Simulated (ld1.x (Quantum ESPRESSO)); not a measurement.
## Logarithmic derivatives: Bk (Z = 97), RRKJ

berkelium, norm-conserving RRKJ (Kleinman–Bylander form), made with ld1.x (Quantum ESPRESSO) 7.5 (LDA (PZ), scalar-relativistic). Core [Rn], reference 5f8 6d1 7s2 7p0. Waves: 7s (bound): rc 3.45 bohr; 6d (bound): rc 3.70 bohr; 5f (bound): rc 1.05 bohr; 7p (bound, empty): rc 4.20 bohr. Local part: the p channel. Core correction: none. rho0 = 0.02.

The phase is arctan(r·u′/u) with u = r·R(r), unwrapped; energies in Ry, scanned from -3 to 5 Ry. A pole is an energy at which the radial function vanishes at the test radius. The pseudo phase is shifted by a multiple of π to meet the all-electron one at the reference energy, and phase errors are pseudo minus all-electron; the curves can meet again beyond the range given. Levels narrower than the energy grid can be missing from the lists of poles.

| channel | radius (bohr) | reference energy (Ry) | poles, all-electron | poles, pseudo | unbroken range about the reference energy with phases within 0.05 rad | phase error 1 Ry above the reference energy (rad) |
| --- | --- | --- | --- | --- | --- | --- |
| s | 4.57 | -0.35 | -0.01, 2.69 | -0.02, 1.84, 4.21 | below 0.6 | -0.056 |
| p | 4.57 | -0.09 | -1.96, 0.74, 3.77 | 0.68, 2.80 | -1.9 to 1.1 | -0.028 |
| d | 4.57 | -0.15 | -0.00, 2.01 | 0.00, 2.61 | below 0.4 | +0.798 |
| f | 4.57 | -0.56 | -0.57, 1.46, 4.00 | -0.57, 2.11 | below 0.2 | +0.209 |

Phases in the p channel:

| E (Ry) | all-electron | pseudo |
| --- | --- | --- |
| -3.00 | 1.438 | -1.704 |
| -2.52 | 1.423 | -1.717 |
| -2.04 | 1.393 | -1.736 |
| -1.56 | -1.761 | -1.764 |
| -1.08 | -1.812 | -1.815 |
| -0.60 | -1.935 | -1.938 |
| -0.12 | -2.781 | -2.781 |
| 0.36 | -4.532 | -4.542 |
| 0.84 | -4.742 | -4.765 |
| 1.32 | -4.869 | -4.973 |
| 1.80 | -5.178 | -7.083 |
| 2.28 | -7.271 | -7.737 |
| 2.76 | -7.697 | -7.848 |
| 3.24 | -7.796 | -7.927 |
| 3.72 | -7.849 | -8.077 |
| 4.20 | -7.892 | -10.087 |
| 4.68 | -7.942 | -10.848 |

Time and hardware: the run behind this took 4.1 s of wall time on one thread (processor not recorded).
